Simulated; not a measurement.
The structure below was handed to an optimiser as a first guess. GeCl4, start shape: square planar.

```xyz
5

Ge     0.0000     0.0000     0.0000
Cl     2.2156     0.0000     0.0000
Cl     0.0000     2.2156     0.0000
Cl    -2.2156     0.0000     0.0000
Cl     0.0000    -2.2156     0.0000
```
Charge 0, spin multiplicity 1.

Level of theory: PBE0/def2-TZVP, restricted.

After 3 energy evaluations the energy has fallen by 1.39 kcal/mol and the intended bonds are there, in a shape that is square planar. The end point (D4h): first-order saddle, 115i cm⁻¹. The lowest imaginary mode moves mainly Cl2, Cl3, Cl4, Cl5. The symmetry of the start probably held the run here.
Displaced along the imaginary mode, the structure relaxes by a further 53.0 kcal/mol and now the bonds are those of the previous point, in a shape that is tetrahedral (now against before: Cl–Ge 2.12 against 2.17 Å; sorted bond angles differing by up to 71°). The end point (Td): minimum.

Final distances Ge1–Cl2 2.117 Å, Ge1–Cl3 2.117 Å, Ge1–Cl4 2.117 Å, Ge1–Cl5 2.117 Å; angles at Ge1 109, 109, 109, 109, 109, 109°.

Bonds are judged by distance (1.2 times the sum of covalent radii, 1.32 for bridging hydrogen, 1.5 where pieces are held stiffly; atoms across a flat four-ring of two O, N, S or halogen bridges, and doubly bridged s-block atoms, are not joined).
